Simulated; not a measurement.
Isolated molecules relaxed with PBE0-D4/def2-TZVP; ΔE leaves out vibrations. CBS: MP2 limit from def2 TZ/QZ plus the TZ coupled-cluster correction, frozen cores. This one scheme is used for every species. Functionals use def2-TZVPP. B3LYP here is the variant with VWN-RPA as its local correlation; programs differ in this. For Ge outer-core shells are correlated without core-valence functions, which leaves a few kJ/mol of doubt a bond. Scalar relativity is left out up to krypton. Each species was taken in one conformer, which may not be the lowest.

Reaction (cleavage of the Ge–B bond): `[BH2][GeH]([CH3])[F]` + `CC(C)(C)N` → `[CH3][GeH]([F])[NH]C(C)(C)C` + BH₃

`[BH2][GeH]([CH3])[F]`:

Z-matrix (Å, degrees):
```
Ge
C 1 1.949
F 1 1.757 2 104.9
B 1 2.055 2 115.2 3 119.9
H 1 1.546 2 110.4 3 -111.8
H 2 1.092 1 110.3 3 175.6
H 2 1.090 1 109.2 3 55.9
H 2 1.090 1 110.4 3 -63.9
H 4 1.193 1 121.7 2 -117.1
H 4 1.195 1 119.6 2 62.8
```

`CC(C)(C)N`:

Cartesian coordinates in Å:
```
C -1.079 -0.891 0.571
C 0.073 -0.007 0.111
C -0.324 1.460 0.216
C 0.435 -0.342 -1.337
N 1.189 -0.226 1.031
H -1.346 -0.658 1.603
H -0.800 -1.948 0.522
H -1.958 -0.748 -0.062
H 0.503 2.108 -0.091
H -0.586 1.709 1.246
H -1.178 1.682 -0.428
H 1.270 0.277 -1.679
H -0.407 -0.173 -2.015
H 0.734 -1.391 -1.427
H 1.984 0.339 0.754
H 1.492 -1.193 0.985
```

`[CH3][GeH]([F])[NH]C(C)(C)C`:

Z-matrix (Å, degrees):
```
C
Ge 1 1.934
H 1 1.091 2 109.9
H 1 1.090 2 109.8 3 -119.3
H 1 1.091 2 110.5 3 120.5
N 2 1.813 1 108.9 3 -56.6
F 2 1.762 1 106.3 3 62.3
H 2 1.534 1 116.0 3 176.6
C 6 1.465 2 125.9 1 169.1
H 6 1.012 2 112.7 1 27.4
C 9 1.529 6 110.8 2 -81.7
C 9 1.526 6 107.8 2 158.1
C 9 1.522 6 109.3 2 39.1
H 11 1.092 9 110.4 6 59.9
H 11 1.094 9 111.2 6 -179.3
H 11 1.094 9 110.5 6 -59.6
H 12 1.092 9 110.5 6 -60.1
H 12 1.093 9 111.0 6 179.1
H 12 1.094 9 110.6 6 59.6
H 13 1.092 9 110.9 6 56.0
H 13 1.092 9 110.0 6 175.9
H 13 1.094 9 111.4 6 -65.1
```

BH₃:

Z-matrix (Å, degrees):
```
B
H 1 1.193
H 1 1.193 2 120.0
H 1 1.193 2 120.0 3 180.0
```

```json
{"level": "PBE-D4", "ΔE (kcal/mol)": "-5.5", "difference from CCSD(T)/CBS": "3.5"}
{"level": "r2SCAN-D4", "ΔE (kcal/mol)": "-7.2", "difference from CCSD(T)/CBS": "1.8"}
{"level": "PBE0-D4", "ΔE (kcal/mol)": "-6.5", "difference from CCSD(T)/CBS": "2.5"}
{"level": "B3LYP-D4", "ΔE (kcal/mol)": "-8.5", "difference from CCSD(T)/CBS": "0.5"}
{"level": "ωB97X-V", "ΔE (kcal/mol)": "-8.7", "difference from CCSD(T)/CBS": "0.3"}
{"level": "ωB97M-V", "ΔE (kcal/mol)": "-8.9", "difference from CCSD(T)/CBS": "0.1"}
{"level": "B2PLYP", "ΔE (kcal/mol)": "-7.8", "difference from CCSD(T)/CBS": "1.2"}
{"level": "PBE", "ΔE (kcal/mol)": "-3.2", "difference from CCSD(T)/CBS": "5.8"}
{"level": "r2SCAN", "ΔE (kcal/mol)": "-6.5", "difference from CCSD(T)/CBS": "2.5"}
{"level": "PBE0", "ΔE (kcal/mol)": "-4.4", "difference from CCSD(T)/CBS": "4.6"}
{"level": "B3LYP", "ΔE (kcal/mol)": "-5.0", "difference from CCSD(T)/CBS": "4.0"}
{"level": "HF/def2-TZVPP", "ΔE (kcal/mol)": "-8.0", "difference from CCSD(T)/CBS": "1.0"}
{"level": "MP2/def2-TZVPP", "ΔE (kcal/mol)": "-11.6", "difference from CCSD(T)/CBS": "-2.6"}
{"level": "SCS-MP2/def2-TZVPP", "ΔE (kcal/mol)": "-11.1", "difference from CCSD(T)/CBS": "-2.1"}
{"level": "CCSD/def2-TZVPP", "ΔE (kcal/mol)": "-9.1", "difference from CCSD(T)/CBS": "-0.1"}
{"level": "CCSD(T)/def2-TZVPP", "ΔE (kcal/mol)": "-9.7", "difference from CCSD(T)/CBS": "-0.7"}
{"level": "HF/def2-QZVPP", "ΔE (kcal/mol)": "-8.0", "difference from CCSD(T)/CBS": "1.0"}
{"level": "MP2/def2-QZVPP", "ΔE (kcal/mol)": "-11.2", "difference from CCSD(T)/CBS": "-2.2"}
{"level": "SCS-MP2/def2-QZVPP", "ΔE (kcal/mol)": "-10.6", "difference from CCSD(T)/CBS": "-1.6"}
{"level": "HF/CBS(def2)", "ΔE (kcal/mol)": "-8.0", "difference from CCSD(T)/CBS": "1.0"}
{"level": "MP2/CBS(def2)", "ΔE (kcal/mol)": "-10.9", "difference from CCSD(T)/CBS": "-1.9"}
{"level": "CCSD/CBS(def2)", "ΔE (kcal/mol)": "-8.4", "difference from CCSD(T)/CBS": "0.6"}
{"level": "CCSD(T)/CBS", "ΔE (kcal/mol)": "-9.0", "difference from CCSD(T)/CBS": "0"}
```

Largest T1 diagnostic among the species: 0.011.

The D4 term adds −3.4 kcal/mol with B3LYP and −2.0 kcal/mol with PBE0; it sums over pairs of atoms, weighted by their polarisabilities, and B3LYP, whose exchange is more repulsive, gets the larger term. In def2-TZVPP, CCSD(T) changes the Hartree–Fock value by −1.7 kcal/mol (the triples alone add −0.6 kcal/mol) and MP2 changes it by −3.6 kcal/mol. From PBE to PBE0 (25 % exact exchange), in def2-TZVPP and without D4, ΔE moves by −1.2 kcal/mol.

CCSD(T)/CBS has its own doubt, a few kJ/mol and more with outer-core shells, so smaller differences from it don't rank the levels.

Wall times of runs on species here (4 to 22 atoms): PBE-D4/def2-TZVPP single point (4 runs), 0.65 to 4.4 s each on 2 to 6 threads, plus one NVIDIA H100 GPU for one of the runs; B3LYP-D4/def2-TZVPP single point (4 runs), 0.55 to 11 s each on 2 to 6 threads, plus one NVIDIA H100 GPU for one of the runs; B97M-V/def2-TZVPP single point (3 runs), 1.1 to 14 s each on 2 to 6 threads, plus one NVIDIA H100 GPU for one of the runs; wB97M-V/def2-TZVPP single point (4 runs), 1.5 to 19 s each on 2 to 6 threads, plus one NVIDIA H100 GPU for one of the runs; MP2/def2-QZVPP single point (3 runs), 7 to 42 s each on 4 to 6 threads, plus one NVIDIA H100 GPU for one of the runs; PBE0-D4/def2-TZVP vibrational analysis (2 runs), 3.5 s to 5.1 min each on 2 to 4 threads. The processor was Arm Neoverse V1 (where recorded). Some hosts and some GPUs were shared, and the program was a development build.
